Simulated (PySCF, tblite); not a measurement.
Isomers of C6H10ClFSi, one GFN2-xTB conformer each. Single-point energies are computed at PBE0/pcSseg-1 (PySCF, gas phase, no added dispersion term), electronic only.

Question: Rank them by PBE0/pcSseg-1 energy, lowest first (kcal/mol).
A. `[CH3:1][C:2]([CH3:3])=[CH:4][SiH2:5]/[C:6]([F:7])=[CH:8]/[Cl:9]` with C2–C4–Si5–C6 68°, C4–Si5–C6–F7 -174°
B. `[F:1][CH2:2][C@@H:3]1[CH:4]=[CH:5][CH2:6][CH2:7][Si@@H:8]1[Cl:9]` with F1–C2–C3–C4 -65°, C2–C3–C4–C5 -130°, C4–C5–C6–C7 -27°, C5–C6–C7–Si8 52°, C6–C7–Si8–Cl9 66°
C. `[CH3:1][C:2]1=[CH:3][SiH2:4][C@@H:5]1[CH2:6][C@H:7]([F:8])[Cl:9]` with Si4–C5–C6–C7 77°, C5–C6–C7–F8 -66°

Answer: B (0.0), C (50.1), A (54.1).

GFN2-xTB itself gives, in the same order: 0.0, 43.2, 48.0. Both levels put the same isomer lowest; measured from each level's own lowest isomer, the values differ by up to 6.9 kcal/mol (CC1=C[SiH2][C@@H]1C[C@H](F)Cl: 43.2 against 50.1).

Which frontier levels, dipoles and rotational constants go with these structures?

| SMILES | HOMO (eV, PBE0/pcSseg-1) | LUMO (eV) | dipole (D) | A, B, C (MHz) |
| --- | --- | --- | --- | --- |
| FC[C@@H]1C=CCC[Si@@H]1Cl | -7.33 | 0.29 | 2.18 | 1379, 995.9, 690.3 |
| CC1=C[SiH2][C@@H]1C[C@H](F)Cl | -7.46 | -0.05 | 2.60 | 2030, 636.3, 505.2 |
| CC(C)=C[SiH2]/C(F)=C/Cl | -7.28 | -0.66 | 3.79 | 1572, 610.8, 490.4 |

What happens when harmonic zero-point energies from GFN2-xTB frequencies are added?

```csv
SMILES,ZPE (kcal/mol),electronic (kcal/mol),with ZPE (kcal/mol)
FC[C@@H]1C=CCC[Si@@H]1Cl,91.1,0.0,0.0
CC1=C[SiH2][C@@H]1C[C@H](F)Cl,87.8,50.1,46.8
CC(C)=C[SiH2]/C(F)=C/Cl,86.3,54.1,49.3
```

The zero-point energies span 4.8 kcal/mol. The order is unchanged.

Wall time of the runs with 19 atoms in the input: PBE0/pcSseg-1 NMR shielding in PySCF (3 runs), 45 s to 2.3 min each. They ran on one thread of various Arm Neoverse and Intel Xeon processors. The hosts were shared with other jobs.
